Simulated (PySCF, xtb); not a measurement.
GeFCl₂Br, SMILES [F][Ge]([Cl])([Cl])[Br].

GFN2-xTB (xtb) at its own geometry gives an orbital gap of 4.53 eV and a dipole moment of 4.16 D.

Coordinates come from a B3LYP-D3(BJ)/def2-SVP optimisation.

Q: What does PySCF with ωB97X/def2-TZVP give? (The exact figures need the calculation; the answer reports its results.)

A: gap 11.27 eV (levels -11.73 and -0.46 eV), dipole 1.09 D.
